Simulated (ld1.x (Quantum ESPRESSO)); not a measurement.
Logarithmic derivatives: Ir (Z = 77), ultrasoft

* Element: iridium (Ir)
* Generator: ld1.x (Quantum ESPRESSO) 7.5
* Type: ultrasoft
* Functional: PBE
* Relativity: scalar-relativistic
* Frozen core: [Kr] 4d10 4f14
* Valence charge: 17
* Reference configuration: 5s2 5p6 5d7 6s1 6p1
* Partial waves: 5s (bound): rcut 1.35, rcutus 1.65 bohr; 6s (bound): rcut 1.35, rcutus 1.65 bohr; 5p (bound): rcut 1.50, rcutus 1.60 bohr; 6p (bound): rcut 1.50, rcutus 1.60 bohr; 5d (bound): rcut 1.05, rcutus 1.40 bohr; 5d channel at 3.3 Ry: rcut 1.05, rcutus 1.40 bohr
* Local potential: all-electron potential smoothed inside 1.25 bohr (lloc = -1)
* Core correction: a·sin(br)/r model core, default radius (core density twice the valence density)
* Augmentation charge: PSQ, inside the norm-conserving radii

The phase is arctan(r·u′/u) with u = r·R(r), unwrapped; energies in Ry, scanned from -9 to 5 Ry. A pole is an energy at which the radial function vanishes at the test radius. The pseudo phase is shifted by a multiple of π to meet the all-electron one at the reference energy, and phase errors are pseudo minus all-electron; the curves can meet again beyond the range given. Levels narrower than the energy grid can be missing from the lists of poles.

```tsv
channel	radius (bohr)	reference energy (Ry)	poles, all-electron	poles, pseudo	unbroken range about the reference energy with phases within 0.05 rad	phase error 1 Ry above the reference energy (rad)
s	1.80	-0.56	-6.95	-6.95	below 3.3	+0.000
p	1.80	-0.16	-3.28	-3.27	the whole range	+0.000
d	1.80	-0.66	1.72	1.72	the whole range	+0.000
```

Phases in the d channel:

```
E (Ry)  all-electron  pseudo
 -9.00         1.371   1.371
 -8.52         1.365   1.365
 -8.04         1.357   1.357
 -7.56         1.349   1.349
 -7.08         1.339   1.339
 -6.60         1.329   1.328
 -6.12         1.316   1.316
 -5.64         1.301   1.301
 -5.16         1.283   1.283
 -4.68         1.261   1.261
 -4.20         1.233   1.233
 -3.72         1.196   1.196
 -3.24         1.145   1.145
 -2.76         1.070   1.070
 -2.28         0.946   0.946
 -1.80         0.714   0.714
 -1.32         0.223   0.222
 -0.84        -0.538  -0.538
 -0.36        -1.046  -1.046
  0.12        -1.288  -1.288
  0.60        -1.417  -1.417
  1.08        -1.498  -1.498
  1.56        -1.555  -1.555
  2.04        -1.599  -1.599
  2.52        -1.635  -1.635
  3.00        -1.667  -1.667
  3.48        -1.697  -1.697
  3.96        -1.727  -1.727
  4.44        -1.759  -1.759
  4.92        -1.793  -1.794
```

Time and hardware: the run behind this took 2.4 s (wall time) on one thread (processor not recorded).
